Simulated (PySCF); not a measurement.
## Static response to an electric field

Species: C₅H₉FSe.
Geometry (PBE0-D3(BJ)/def2-SVP, Å), atoms numbered from 1 in this order:
```xyz
16
C5H9FSe angstrom
C      3.4935    0.1840   -0.2839
C      2.2322    0.4916    0.0231
Se     0.7316   -0.4638   -0.6187
C     -0.4870   -0.0835    0.8613
C     -1.8776    0.2718    0.3717
C     -2.5806   -0.8427   -0.3660
F     -2.6255    0.6050    1.4883
H      4.3139    0.8242    0.0519
H      3.7522   -0.6973   -0.8778
H      1.9925    1.3758    0.6252
H     -0.0686    0.7646    1.4216
H     -0.5334   -0.9520    1.5352
H     -1.8170    1.1719   -0.2660
H     -2.6571   -1.7352    0.2738
H     -2.0362   -1.1124   -1.2840
H     -3.5948   -0.5287   -0.6502
```

Level: PBE0/def2-SVPD (PySCF), static field, nuclei fixed, core orbitals frozen in the response. The polarisability tensor in these axes (au):

```
x   129.30   5.10  -5.78
y     5.10  75.71   4.87
z    -5.78   4.87  77.23
```

Question: Give the principal values, the mean and the anisotropy Δα = √{½[(α1 − α2)² + (α2 − α3)² + (α1 − α3)²]}.

Answer: Principal values 70.55, 81.38 and 130.31 au; mean 94.08 au = 13.94 Å³ = 15.51 × 10⁻⁴⁰ C²·m²/J; Δα = 55.15 au (59 % of the mean).

Question: What is the dipole moment, and where does it point?

Answer: (0.76, 0.02, -0.37) D, 0.85 D in size, pointing from the negative to the positive side. Measured along this direction, the outermost atoms are F7 and H16 at the negative end and H8 at the positive end.

Question: What would n − 1 = 2πNα be for an ideal gas of these molecules at 500 K and 1 atm, electronic part alone?

Answer: N = p/kT = 1.4678 × 10¹⁹ cm⁻³, so n − 1 = 2π × N × 13.94 × 10⁻²⁴ cm³ = 1286 × 10⁻⁶ at long wavelengths, for an ideal gas.

Question: In TDDFT the mean static polarisability is Σ f/ω² over all singlet excitations (ω in hartree). How much of it do the 6 lowest give? Their energies (eV) and oscillator strengths: 4.69, 0.0293; 5.24, 0.1295; 5.78, 0.0143; 5.92, 0.0105; 6.38, 0.0163; 6.50, 0.0221.

Answer: They add up to 5.70 au, 6.1 % of the 94.08 au; the largest single term is 3.49 au, from the state at 5.24 eV. Terms in order: 0.99, 3.49, 0.32, 0.22, 0.30, 0.39 au. Higher excitations give the rest. The strengths listed sum to 0.222.

Question: Give the eigenvalues of the traceless quadrupole moment Θ = ½Σq(3rr − r²1), origin at the centre of nuclear charge.

Answer: -8.54, -0.78, 9.32 D·Å. The values depend on the origin, since the dipole doesn't vanish. The electronic extent ⟨r²⟩ about the same centre is 1494 bohr², a root-mean-square distance of 2.26 Å for the 82 electrons.

Question: Find the Langevin capture rate constant for H3O+ (19.018 u) meeting this molecule (167.985 u), k = 2.342 × 10⁻⁹ cm³/s × √(α in Å³ / reduced mass in u).

Answer: The reduced mass is 17.08 u, so k = 2.12 × 10⁻⁹ cm³/s. The formula leaves out the permanent dipole, which adds to the capture rate.

Geometry: PBE0-D3(BJ)/def2-SVP, one conformer, isolated molecule. The calculation is non-relativistic, for selenium too.

The run behind these numbers computed excited states as well. Cost: about 60 s of CPU time on one thread; the machine was shared, so the figure is rough.
